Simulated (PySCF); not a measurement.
**Electric field gradients and quadrupole coupling constants**

Compound: InMe2(tfac), C7H10F3InO2.
Cartesian coordinates in Å at the PBE0-D3(BJ)/def2-SVP level; atoms count from 1:
```
atom  x, y, z in Å
In1    1.445   -0.123    1.136
C2     0.637   -0.337    3.109
H3    -0.451   -0.190    3.063
H4     1.071    0.404    3.796
H5     0.845   -1.343    3.500
C6     3.276   -0.022    0.028
H7     3.037   -0.059   -1.044
H8     3.930   -0.869    0.278
H9     3.811    0.914    0.245
O10    0.178    1.448    0.238
C11   -0.826    1.346   -0.515
C12   -1.508    2.635   -0.873
C13   -1.345    0.135   -1.036
C14   -0.806   -1.126   -0.797
C15   -1.461   -2.336   -1.480
F16   -2.556   -2.017   -2.171
F17   -1.804   -3.243   -0.570
F18   -0.596   -2.900   -2.323
O19    0.183   -1.451   -0.090
H20   -0.770    3.316   -1.324
H21   -1.862    3.118    0.051
H22   -2.352    2.498   -1.560
H23   -2.219    0.193   -1.681
```

Field gradients from the PBE0/pcSseg-1 (def2-TZVP on In) density (PySCF, non-relativistic but for the core potentials past Kr), principal values in atomic units, ordered |Vxx| ≤ |Vyy| ≤ |Vzz|:

```csv
atom,Vxx,Vyy,Vzz
O10,0.2835,1.1051,-1.3886
O19,0.1460,1.1551,-1.3011
```

Task: Find the asymmetry η = (Vxx − Vyy)/Vzz and the couplings χ = eQV/h (234.96 MHz × Q in barn × V in au), with Q(17O) = −0.0256 b.

Result: 
```
atom                environment  nucleus     η  χzz (MHz)  χxx (MHz)  χyy (MHz)
 O10  oxygen bonded to C and In      17O  0.59       8.35      -1.71      -6.65
 O19  oxygen bonded to C and In      17O  0.78       7.83      -0.88      -6.95
```

Task: What is Vzz at O10 in SI units (1 au = 9.71736 × 10²¹ V/m²)?

Result: -1.3886 au = -13.494 × 10²¹ V/m².

Task: And the gradient at the other heavy atoms, for which no coupling is worked out here?

Result: 
| atom | environment | Vzz (au) | η |
| --- | --- | --- | --- |
| C2 | carbon bonded to In and 3 H | -0.010 | 0.29 |
| C6 | carbon bonded to In and 3 H | -0.012 | 0.37 |
| C11 | carbon bonded to 2 C and O | 0.534 | 0.45 |
| C12 | carbon bonded to C and 3 H | 0.064 | 0.40 |
| C13 | carbon bonded to 2 C and H | -0.039 | 0.31 |
| C14 | carbon bonded to 2 C and O | 0.401 | 0.62 |
| C15 | carbon bonded to C and 3 F | -0.441 | 0.05 |
| F16 | fluorine bonded to C | 2.869 | 0.02 |
| F17 | fluorine bonded to C | 2.908 | 0.04 |
| F18 | fluorine bonded to C | 2.908 | 0.03 |

Were the hydrogens deuterons (Q(2H) = 0.00286 b), χzz would run from 195 kHz (H21 and H20) to 208 kHz (H23).

One conformer (not necessarily the lowest) at the PBE0-D3(BJ)/def2-SVP geometry, without solvent, vibrations or thermal averaging. Atoms past krypton carry effective core potentials; spin–orbit coupling is left out. The basis is small and wasn't made for field gradients, so the couplings can be 20 % off.

These values come from a run that also computed NMR shieldings. The run took 45 s wall, 1.9 min CPU (grids of density and orbitals included) on 2 threads of an AMD EPYC 9R45, no GPU, on a shared host, and the process peaked at 2.4 GiB of memory.
